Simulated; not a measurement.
One group Y is varied and pulled off as a radical: nanodot Si35H35(Y), monohydride site nearest the centre. Isolated molecules, 0 K electronic values unless said otherwise. Each species was relaxed from one start; no search for lower structures was made at this level. Strings in code marks are SMILES.

The numbers are results of PBE-D3(BJ)/def2-SVP run with an electronic-structure code, not measurements.

```json
[
 {"species": "Y = ethyl (nanodot Si35H35(ethyl), monohydride site nearest the centre)", "dipole moment (D)": "1.18", "HOMO–LUMO gap (eV)": "3.64", "HOMO (eV)": "-6.02"},
 {"species": "Y = vinyl (nanodot Si35H35(vinyl), monohydride site nearest the centre)", "dipole moment (D)": "0.95", "HOMO–LUMO gap (eV)": "3.61", "HOMO (eV)": "-6.00"},
 {"species": "Y = allyl (nanodot Si35H35(allyl), monohydride site nearest the centre)", "dipole moment (D)": "–", "HOMO–LUMO gap (eV)": "3.52", "HOMO (eV)": "-5.91"},
 {"species": "Y = trifluoromethyl (nanodot Si35H35(trifluoromethyl), monohydride site nearest the centre)", "dipole moment (D)": "1.54", "HOMO–LUMO gap (eV)": "3.64", "HOMO (eV)": "-6.14"}
]
```
